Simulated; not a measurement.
All-electron atom: the mercury ion Hg36+ in [Kr] 4d8. All-electron calculation, Dirac Kohn-Sham, BLYP, spin-unpolarised, spherical densities, finite nucleus; open shells fill j = l - 1/2 first; Fermi nuclear charge, rms radius 5.4648 fm. Program: a radial shooting solver on a logarithmic mesh with Libxc functionals.

Spin-orbit splittings of the eigenvalues, e(l+1/2) - e(l-1/2), with zeta = 2 splitting/(2l+1) and mean radii in bohr:

shell  occ.  splitting (eV)  zeta (eV)  <r> j=l-1/2  <r> j=l+1/2
2p        6            1947       1298      0.05693      0.06561
3p        6           437.6      291.7       0.1694       0.1847
3d       10           93.80      37.52       0.1607       0.1654
4p        6           129.8      86.51       0.3693       0.3941
4d        8           26.94      10.78       0.3850       0.3921
4f        0           7.520      2.149       0.3640       0.3670
5p        0           50.19      33.46       0.6728       0.7076
5d        0           10.56      4.224       0.7187       0.7281

Cost: the run behind this took 0.17 s of wall time on one thread (processor not recorded).
